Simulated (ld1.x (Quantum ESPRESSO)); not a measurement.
# W: RRKJ pseudisation with PBE, fully relativistic reference atom.

Input for ld1.x (Quantum ESPRESSO) 7.5:

```
&input
   title='W', zed=74., rel=2, dft='PBE', iswitch=3,
   config='[Xe] 4f14 5d4 6s1 6p0', rel_dist='average',
   nld=7, rlderiv=2.05, eminld=-8.0, emaxld=5.0, deld=0.04
 /
 &inputp
   pseudotype=2, tm=.false., lloc=2,
   nlcc=.true., rcore=0.35,
   file_pseudopw='W.UPF', file_wfcaegen='ae.wfc', file_wfcncgen='nc.wfc', file_beta='beta', file_chi='chi'
 /
4
5S  1  0   2.00   0.00  1.00  1.00  0.0
5P  2  1   6.00   0.00  1.35  1.35  0.0
4F  4  3  14.00   0.00  0.65  0.65  0.0
5D  3  2   4.00   0.00  1.90  1.90  0.0
 &test
   configts(1)='4f14 5s2 5p6 5d4 6s1 6p0'
 /
```

Command:

```bash
ld1.x < W.in > W.out
```

Resulting log (shortened: banner, matrices, multipoles, cross overlaps and the repeated all-electron block are left out):

```
[... start of the log left out ...]
     --------------------- Generating NC pseudopotential ---------------------

      Generating local pot.: lloc=2, j= 1.50, matching radius rcloc =   1.9000

      Generating local pot.: lloc=2, j= 2.50, matching radius rcloc =   1.9000

      Computing core charge for nlcc:

       r > 0.35 : true rho core
       r < 0.35 : rho core = a sin(br)/r    a= 130.19  b=   4.87

      Integrated core pseudo-charge :  23.06

     Fully relativistic calculation: |psi|^2

     Wfc 5S LC norm =  0.99957403 SC norm =  0.00042555 missing  0.00000042

     Wfc 5P LC norm =  0.99965048 SC norm =  0.00034913 missing  0.00000038

     Wfc 5P LC norm =  0.99970207 SC norm =  0.00029573 missing  0.00000220

     Wfc 4F LC norm =  0.99901829 SC norm =  0.00098171 missing  0.00000000

     Wfc 4F LC norm =  0.99904036 SC norm =  0.00095947 missing  0.00000016
     Message from routine compute phi:
     negative determinant

      ld=  -0.211200 f2ae -6.915186 faenor  0.437323
           0        1274        1273   99.080723502108043

 %%%%%%%%%%%%%%%%%%%%%%%%%%%%%%%%%%%%%%%%%%%%%%%%%%%%%%%%%%%%%%%%%%%%%%%%%%%%%%
     Error in routine compute_chi (1):
     n is too large
 %%%%%%%%%%%%%%%%%%%%%%%%%%%%%%%%%%%%%%%%%%%%%%%%%%%%%%%%%%%%%%%%%%%%%%%%%%%%%%

     stopping ...
```

The run stopped because the Bessel-function wave could not be built (negative determinant in compute_phi), and the routine for χ then failed on it.

The run took about 0.65 s on one core of a shared server CPU.
